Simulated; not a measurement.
Cartesian coordinates (Å):
```xyz
8

C      1.3763     0.0977    -0.1293
N      0.4497    -0.5906    -0.6459
C     -0.8497    -0.5303    -0.1384
N     -1.6424     0.4612    -0.1634
H      1.2303     0.7223     0.7610
H      2.3688     0.0736    -0.5774
H     -1.2123    -1.4943     0.2267
H     -1.1750     1.2775    -0.5691
```
Charge +1, spin multiplicity 2.

All values below come from frozen-core CCSD(T)/cc-pVTZ // r2SCAN-D4/def2-TZVP. The geometry is that of the parent before the electron was removed.

The HF energy is -186.66043 Ha. This reference is strongly spin-contaminated (⟨S²⟩ = 1.10, well above the value for a pure doublet), and all the correlation energies are built on it. The MP2 correlation energy comes out as -0.64592 Ha.

Q: Estimate the CCSD correlation energy, the (T) correction, the total energy and the T1 diagnostic.

A: 
The CCSD correlation energy is -0.69830 Ha and the (T) correction comes out as -0.03541 Ha. The CCSD(T) total energy comes out as -187.39413 Ha and the T1 diagnostic comes out as 0.058. So large a T1, together with the spin contamination, shows that single-reference CCSD(T) is strained for this cation, so these energies should be taken with caution.
